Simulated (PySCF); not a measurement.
A GIAO shielding run with PySCF 2.14.0 with density-fitted response routines (density fitting, scalar relativity only through the core potential, gas phase) on [W(SCN)(CO)5]-, [C$_{6}$NO$_{5}$SW]-:

```
$ OMP_NUM_THREADS=1 python probes_run.py task.json out

{"job": {"kind": "nmr", "xc": "PBE0", "basis": {"default": "pcSseg-1", "W": "def2-TZVP"}}, "charge": -1, "multiplicity": 1}
W     -0.215216    -0.216372    -0.299132
S     -0.270686    -0.247060     2.334307
C      0.882090     0.893838     2.759869
N      1.678503     1.681472     3.096715
C     -0.206698    -0.223190    -2.279418
O     -0.203998    -0.228968    -3.441608
C      1.849024    -0.221217    -0.238624
O      2.996184    -0.232402    -0.225887
C     -2.266767    -0.206577    -0.291319
O     -3.417665    -0.199594    -0.303055
C     -0.204102     1.848011    -0.256853
O     -0.205488     2.995364    -0.255525
C     -0.218354    -2.268096    -0.276123
O     -0.216248    -3.419019    -0.280117
```

Hardware: 1 thread of an Arm Neoverse V1, shared host. The job also computes population analyses, field gradients.

(1) How large is the calculation?

(2) How long does it take, and how much memory does it need?

(3) And these other runs on the same molecule and hardware: GIAO shielding at B3LYP/pcSseg-1 (def2-TZVP on W)?

## Answers

(1) 114 electrons, 268 basis functions and 1427 auxiliary functions.

(2) 2.1 min of wall time, with 14 SCF cycles and 5 response iterations; peak memory 1.5 GiB. Times on a shared host scatter by some tens of per cent.

(3) B3LYP/pcSseg-1 (def2-TZVP on W): 268 functions, 87 s.
